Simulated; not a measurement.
Results of a calculation; reference values are marked as such.
The chromium ion Cr7+, 17 electrons, occupied as [Ne] 3s2 3p5. Level of theory: scalar-relativistic Kohn-Sham, r2SCAN, spin-polarised, spherical densities, finite nucleus; open shells are filled with parallel spins first; meta-GGA in the generalised Kohn-Sham scheme; Fermi nuclear charge, rms radius 3.6452 fm (a radial shooting solver on a logarithmic mesh with Libxc functionals).

Local quantities along the radius. ELF = 1/(1 + alpha^2) is the electron localisation function; alpha = (tau - tau_W)/tau_unif compares the Pauli kinetic energy density with that of the uniform gas (summed over spins); r v_xc is r times the local exchange-correlation potential of spin up (hartree bohr, multiplicative part alone); -r V(r) is the screened charge that the Kohn-Sham potential of spin up presents (atomic units); s = |grad rho|/(2 (3 pi^2)^(1/3) rho^(4/3)) is the reduced gradient. tau is taken from the large components.

r (bohr),ELF,alpha,r v_xc,-r V(r),s
0.002097,1.000,0.01531,-0.08546,23.88,0.4816
0.002346,1.000,0.01537,-0.09097,23.86,0.4720
0.002645,1.000,0.01548,-0.09760,23.84,0.4633
0.002958,1.000,0.01564,-0.1045,23.81,0.4565
0.003336,1.000,0.01588,-0.1129,23.78,0.4505
0.003731,1.000,0.01617,-0.1215,23.75,0.4461
0.004173,1.000,0.01653,-0.1311,23.72,0.4427
0.004705,1.000,0.01701,-0.1424,23.68,0.4402
0.005263,1.000,0.01755,-0.1541,23.64,0.4389
0.005934,1.000,0.01825,-0.1680,23.58,0.4387
0.006637,1.000,0.01905,-0.1822,23.53,0.4394
0.007423,1.000,0.01999,-0.1976,23.47,0.4412
0.00837,1.000,0.02122,-0.2157,23.40,0.4442
0.009362,0.999,0.02261,-0.2341,23.32,0.4482
0.01056,0.999,0.02442,-0.2554,23.23,0.4538
0.01181,0.999,0.02649,-0.2768,23.13,0.4603
0.01321,0.999,0.02904,-0.2997,23.03,0.4683
0.01489,0.999,0.03244,-0.3259,22.90,0.4785
0.01665,0.999,0.03645,-0.3517,22.77,0.4898
0.01878,0.998,0.04196,-0.3808,22.61,0.5041
0.021,0.998,0.04863,-0.4091,22.45,0.5196
0.02349,0.997,0.05736,-0.4384,22.27,0.5377
0.02649,0.995,0.06994,-0.4707,22.06,0.5601
0.02963,0.993,0.08602,-0.5014,21.84,0.5841
0.0334,0.988,0.1101,-0.5352,21.59,0.6135
0.03736,0.980,0.1422,-0.5675,21.34,0.6442
0.04179,0.966,0.1884,-0.6009,21.06,0.6779
0.04712,0.936,0.2615,-0.6367,20.75,0.7159
0.0527,0.884,0.3630,-0.6638,20.43,0.7504
0.05942,0.785,0.5239,-0.6660,20.03,0.7805
0.06646,0.647,0.7379,-0.6189,19.59,0.7935
0.07434,0.492,1.016,-0.5484,19.10,0.7798
0.08382,0.356,1.345,-0.5397,18.61,0.7222
0.09375,0.286,1.580,-0.5837,18.18,0.6258
0.1049,0.273,1.632,-0.6627,17.76,0.5057
0.1182,0.320,1.458,-0.6845,17.21,0.3877
0.1322,0.419,1.177,-0.7517,16.72,0.3164
0.1491,0.561,0.8849,-0.8731,16.21,0.2925
0.1668,0.684,0.6791,-0.9444,15.69,0.3112
0.1865,0.773,0.5423,-0.9813,15.12,0.3576
0.2103,0.827,0.4573,-1.004,14.50,0.4294
0.2352,0.848,0.4242,-1.034,13.95,0.5141
0.2652,0.838,0.4396,-1.053,13.37,0.6247
0.2967,0.784,0.5249,-1.038,12.83,0.7459
0.3318,0.643,0.7459,-0.9040,12.20,0.8740
0.3741,0.374,1.294,-0.6209,11.40,0.9716
0.4185,0.176,2.165,-0.6602,10.98,0.9250
0.4718,0.116,2.757,-0.7391,10.56,0.6558
0.5278,0.174,2.175,-0.5789,9.946,0.3675
0.5903,0.391,1.248,-1.007,9.923,0.2459
0.6656,0.687,0.6743,-1.126,9.582,0.2917
0.7444,0.830,0.4522,-1.120,9.187,0.4091
0.8394,0.881,0.3674,-1.139,8.853,0.5730
0.9388,0.886,0.3580,-1.130,8.585,0.7640
1.05,0.865,0.3945,-1.089,8.356,1.011
1.184,0.807,0.4898,-1.014,8.150,1.378
1.324,0.696,0.6607,-0.8773,7.942,1.882
1.493,0.494,1.013,-0.4536,7.479,2.723
1.67,0.262,1.679,0.07420,6.935,4.003
1.868,0.094,3.109,0.2034,6.800,6.159
2.106,0.021,6.858,-0.06349,7.064,10.36
2.356,0.004,16.39,-0.08757,7.088,17.91
2.656,0.000,48.78,-0.05665,7.057,34.76
2.971,0.000,158.8,-0.02801,7.028,69.92

On this mesh the ELF has minima near r = 0.10, 0.47 bohr, which separate the shells, and maxima near 0.24 (0.85), 0.94 (0.89).

Time and hardware: the calculation behind this took 0.17 s on one thread (processor not recorded).
